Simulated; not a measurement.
C$_{2}$H$_{5}$BOSi (`OB1C=C1[SiH3]`). Total charge 0; spin multiplicity 1. The geometry is a stationary point of PBE0-D4/def2-TZVP. It is one conformer, not always the lowest.

```xyz
10

O     0.310   -0.386    2.732
B     0.402   -0.545    1.394
C     0.887   -1.259    0.216
C     0.115   -0.163   -0.016
Si   -0.574    0.789   -1.442
H    -0.218    0.373    2.987
H     1.391   -1.989   -0.406
H    -0.141    0.213   -2.743
H    -2.058    0.767   -1.368
H    -0.115    2.199   -1.354
```

(1) What is the dipole moment at B3LYP/def2-TZVPP? (An estimate is asked.)

(2) And with PBE, r2SCAN, ωB97M-V? (An estimate is asked.)

(3) Give the Mulliken charges with B3LYP, r2SCAN, ωB97M-V in def2-TZVPP. (Estimate.)

## Answers

(1) Computed: 1.03 D, with components (-0.56, 0.79, -0.36) D in this frame, pointing from negative to positive charge.

(2) Computed: PBE 0.98 D, r2SCAN 0.98 D, ωB97M-V 1.03 D.

(3) Computed: 
| atom | B3LYP | r2SCAN | ωB97M-V |
| --- | --- | --- | --- |
| O1 | -0.29 | -0.32 | -0.30 |
| B2 | 0.00 | 0.07 | 0.03 |
| C3 | -0.12 | -0.10 | -0.12 |
| C4 | -0.03 | -0.07 | -0.07 |
| Si5 | 0.28 | 0.31 | 0.19 |
| H6 | 0.20 | 0.22 | 0.19 |
| H7 | 0.14 | 0.10 | 0.15 |
| H8 | -0.07 | -0.07 | -0.03 |
| H9 | -0.06 | -0.07 | -0.03 |
| H10 | -0.06 | -0.07 | -0.03 |

B3LYP here is the variant with VWN-RPA as its local correlation; programs differ in this.

Wall times of runs on this molecule (10 atoms): PBE0-D4/def2-TZVPP single point, 4.6 s; B97M-V/def2-TZVPP single point, 15 s; wB97M-V/def2-TZVPP single point, 18 s; PBE0-D4/def2-TZVP relaxation, 32 s; PBE0-D4/def2-TZVP vibrational analysis, 3.8 min. They ran on 2 threads of Arm Neoverse V2. The hosts were shared with other jobs. The program was a development build.
